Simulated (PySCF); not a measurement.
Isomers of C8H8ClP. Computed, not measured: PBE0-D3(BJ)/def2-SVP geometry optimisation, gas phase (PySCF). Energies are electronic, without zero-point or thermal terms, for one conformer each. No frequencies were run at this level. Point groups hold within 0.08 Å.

Problem. Order them by energy at this level, lowest first, and give relative energies in kcal/mol.
A. `[Cl:1][c:2]1[cH:3][cH:4][c:5]([CH:6]2[CH2:7][CH2:8]2)[p:9][cH:10]1` with C4–C5–C6–C7 143°
B. `[Cl:1][c:2]1[p:3][cH:4][cH:5][cH:6][c:7]1[CH:8]1[CH2:9][CH2:10]1` with C6–C7–C8–C9 -100°
C. `[Cl:1][c:2]1[cH:3][c:4]([CH:5]2[CH2:6][CH2:7]2)[cH:8][cH:9][p:10]1` with C3–C4–C5–C6 -36°

Solution. A (0.0), C (1.0), B (1.7).

Neighbours under 2.5 kcal/mol apart (Clc1ccc(C2CC2)pc1 and Clc1cc(C2CC2)ccp1; Clc1cc(C2CC2)ccp1 and Clc1pcccc1C1CC1) can change places with a better method, another conformer or zero-point energy.

```json
{"SMILES": "Clc1ccc(C2CC2)pc1", "E (Eh)": "-1110.08324", "E rel (kcal/mol)": "0.0", "dipole (D)": "2.11", "point group": "–", "A, B, C (MHz)": "3124, 497.7, 444.2"}
{"SMILES": "Clc1cc(C2CC2)ccp1", "E (Eh)": "-1110.08172", "E rel (kcal/mol)": "1.0", "dipole (D)": "3.35", "point group": "Cs", "A, B, C (MHz)": "1518, 687.9, 491.7"}
{"SMILES": "Clc1pcccc1C1CC1", "E (Eh)": "-1110.08053", "E rel (kcal/mol)": "1.7", "dipole (D)": "2.52", "point group": "C1", "A, B, C (MHz)": "1409, 898.6, 571.0"}
```

Problem. How do the relative energies change in single points at PBE0/pcSseg-1 (no added dispersion term) on the same geometries?

Solution. 
```csv
SMILES,PBE0-D3(BJ)/def2-SVP (kcal/mol),PBE0/pcSseg-1 (kcal/mol),shift
Clc1ccc(C2CC2)pc1,0.0,0.0,0.0
Clc1cc(C2CC2)ccp1,1.0,0.7,-0.3
Clc1pcccc1C1CC1,1.7,2.1,+0.4
```

Each column counts from its own lowest isomer. The order is unchanged; the largest shift is 0.4 kcal/mol.

Problem. As an exercise, what shares would exp(−E/RT) give at 2000 K from these electronic energies alone (no entropy, no degeneracies)?

Solution. RT = 3.974 kcal/mol: Clc1ccc(C2CC2)pc1 41.0 %, Clc1cc(C2CC2)ccp1 32.2 %, Clc1pcccc1C1CC1 26.7 %.

Wall times with 18 atoms in the input: PBE0/pcSseg-1 NMR shielding (3 runs), 41 to 89 s each; PBE0-D3(BJ)/def2-SVP geometry optimisation (3 runs), 2.2 to 3.1 min each. They ran on one thread of Arm Neoverse V2 or Intel Xeon Platinum 8488C. Each time covers all that its run computed. The hosts were shared with other jobs.
